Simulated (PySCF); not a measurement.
# Electron correlation in Po²⁺ (polonium, charge +2)

[Xe] 4f14 5d10 6s1 6p3, high-spin 5S determinant (an excited configuration). All numbers are calculated (PySCF 2.14, a scalar-relativistic core potential, in aug-cc-pVTZ-PP with ECP60MDF (6s5p4d2f, 55 functions)). Frozen: 5s2 5p6 5d10; 4 electrons correlated.

```json
{"level": "CCSD", "correlation energy (mhartree)": "-17.69"}
{"level": "(T)", "correlation energy (mhartree)": "-0.15"}
{"level": "CCSD(T)", "correlation energy (mhartree)": "-17.84"}
```

Diagnostics: T1 = 0.0015, D1 = 0.0026, largest double amplitude 0.026.

Problem. Is a single reference adequate?

Solution. Yes, within this model without spin-orbit coupling: T1 lies below 0.03 and no double amplitude reaches 0.07.

Spin-orbit coupling is strong in this species, so the high-spin LS determinant is a model state.
